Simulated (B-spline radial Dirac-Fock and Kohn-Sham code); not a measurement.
Md²²⁺: scattering cross sections and density moments

System: Md²²⁺, [Xe] 4f14 5d10 6s1.

The run's input, task.json:

```json
{"items": [{
  "Z": 101,
  "q": 22,
  "cfg": [[1, 0, 2], [2, 0, 2], [2, 1, 6], [3, 0, 2], [3, 1, 6], [3, 2, 10], [4, 0, 2], [4, 1, 6], [4, 2, 10], [4, 3, 14], [5, 0, 2], [5, 1, 6], [5, 2, 10], [6, 0, 1]],
  "A": 258,
  "rrms": 5.8921,
  "do": ["scatter"],
  "s": [0.0, 0.05, 0.1, 0.15, 0.2, 0.25, 0.3, 0.35, 0.4, 0.45, 0.5, 0.6, 0.7, 0.8, 0.9, 1.0, 1.1, 1.2, 1.4, 1.6, 1.8, 2.0, 2.5, 3.0, 3.5, 4.0, 5.0, 6.0],
  "pz": [0, 0.1, 0.2, 0.3, 0.4, 0.5, 0.6, 0.8, 1.0, 1.2, 1.4, 1.6, 1.8, 2.0, 2.5, 3.0, 4.0, 5.0, 7.0, 10.0, 15.0, 20.0, 30.0, 40.0, 60.0, 100.0],
  "hv_scatter": [1000, 5000, 8047.8, 10000, 20000, 30000, 50000, 200000]
}]}
```

Launch: `python xray_run.py task.json out`

Level of theory: configuration-average Dirac-Fock orbitals; a radial finite-basis atomic code.

```
Sum of ⟨r⟩                          : 24.68 bohr
Sum of ⟨r²⟩                         : 12.95 bohr²
Sum of ⟨1/r⟩                        : 919.41 per bohr
Langevin diamagnetic susceptibility : -10.3 × 10⁻⁶ cm³/mol
Lamb shielding (α²/3)Σ⟨1/r⟩         : 16320 ppm
```

Coherent scattering is the Thomson cross section weighted by f₀², without anomalous dispersion; incoherent scattering is Klein-Nishina weighted by S. The Lamb formula is the non-relativistic shielding expression. Electron correlation is left out. A dash stands where the photon energy is too low for the impulse approximation behind that column.

```tsv
hν (keV)	coherent (b)	incoherent (b)	incoherent per electron (b)
1	4119	–	–
5	3482	3.340	0.0423
8.0478	2807	6.401	0.0810
10	2423	8.289	0.105
20	1262	16.15	0.204
30	761.6	21.01	0.266
50	374.9	26.50	0.335
200	38.37	28.43	0.360
```

Values without a named source are computed, but for edge energies of neutral atoms, which are taken from tables.
